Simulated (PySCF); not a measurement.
ThO2(N2)4 at several levels of theory

Computed with PySCF 2.14.0 (density fitting, no spin-orbit coupling) at the geometry relaxed with r2SCAN:

```xyz
11
ThO2(N2)4 (singlet)
Th    0.0000    0.0000    0.0000
O     0.0000    0.0000    1.9193
O     0.0000    0.0000   -1.9193
N     2.8314    0.0000    0.0000
N     3.9358    0.0000    0.0000
N     0.0000    2.8314    0.0000
N     0.0000    3.9358    0.0000
N    -2.8314    0.0000    0.0000
N    -3.9358    0.0000    0.0000
N     0.0000   -2.8314    0.0000
N     0.0000   -3.9358    0.0000
```

```
 level                                                     basis    state  HOMO (eV)  gap (eV)  charge on Th1 (e)  population of f-type functions on Th1 (core shells left out)  dipole about the centre of mass (D)  largest force component (eV/Å)
r2SCAN  Th Stuttgart RSC 1997 with ECP60, O def2-SVP, N def2-SVP  singlet      -4.40      0.88               0.65                                                          1.44                                 0.00                            0.04
  PBE0                                                  the same  singlet      -5.30      2.73               0.61                                                          1.44                                 0.00                            1.20
 wB97X                                                  the same  singlet      -7.62      7.23               0.45                                                          1.50                                 0.00                            1.52
  BLYP                                                  the same  singlet      -4.22      0.72               0.30                                                          1.54                                 0.00                            1.55
```

Charges are Mulliken's, which hang on the basis. The relaxation used the grid (50, 194), these runs (75, 302) or, all-electron (x2c bases, spin-free X2C Hamiltonian), (99, 590).

**Question.** What does M06-L with Th Stuttgart RSC 1997 with ECP60, O def2-SVP, N def2-SVP give here?

**Answer.** state singlet, HOMO (eV) -4.25, gap (eV) 0.83, charge on Th1 (e) 0.92, population of f-type functions on Th1 (core shells left out) 1.40, dipole about the centre of mass (D) 0.00, largest force component (eV/Å) 0.29. Time: 31 s on 4 threads of Arm Neoverse V2 (shared host), from an already converged density.

In the first row's basis the gap widens with exact exchange: 0.7 to 0.9 eV for BLYP, M06-L, r2SCAN (none); 2.7 eV for PBE0 (a fixed share); 7.2 eV for wB97X (rising or full at long range).

No frequency check is given that shows the relaxed geometry to be a minimum. The gap of the closed shell is small, and it wasn't tested for a lower spin-broken solution at this geometry.

Small gap, closed shell not tested for a spin-broken solution: M06-L, BLYP.
